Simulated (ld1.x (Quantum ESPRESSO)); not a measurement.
**LDA (PZ) PAW dataset for B (Z = 5), scalar-relativistic all-electron reference.**

* Element: boron (B)
* Generator: ld1.x (Quantum ESPRESSO) 7.5
* Type: PAW
* Functional: LDA (PZ)
* Relativity: scalar-relativistic
* Frozen core: [He]
* Valence charge: 3
* Reference configuration: 2s1 2p0 (charge +2)
* Partial waves: 2s (bound): rcut 1.25, rcutus 1.65 bohr; 2s channel at -1.8 Ry: rcut 1.25, rcutus 1.65 bohr; 2p (bound, empty): rcut 2.10, rcutus 2.30 bohr; 2p channel at 2.8 Ry: rcut 2.10, rcutus 2.30 bohr; 3d channel at -0.05 Ry: rcut 1.65, rcutus 1.80 bohr; 3d channel at 0.75 Ry: rcut 1.65, rcutus 1.80 bohr
* Local potential: all-electron potential smoothed inside 1.90 bohr (lloc = -2)
* Core correction: Bessel-smoothed model core inside 1.20 bohr
* Augmentation charge: PSQ, inside the norm-conserving radii

Results:

| Item | Value |
| --- | --- |
| Cutoffs needed | 6 Ry and 8 Ry (the cutoffs (Ry, on a coarse ladder) from which the occupation-weighted sum of valence levels, in a spherical-Bessel basis at the reference potential, stays within 10 and 1 mRy of its value at 400 Ry) The cutoffs count occupied waves only; the empty 2p level needs 12 Ry at the loose tolerance. |
| Ghost test | no extra level below or beside the all-electron valence levels (s, p, d, f tested) (spherical-Bessel basis up to 400 Ry, 20 bohr box) |
| Largest excitation error | -112 meV (all-electron minus pseudo) for 2s0 2p3, out of 7 test configurations |
| Lowest eigenvalue of the overlap operator | 0.56 (s channel) |
| Density cutoff estimated by the generator | 161 Ry |

Generation and tests took about 1.1 s on one core of a shared server CPU.
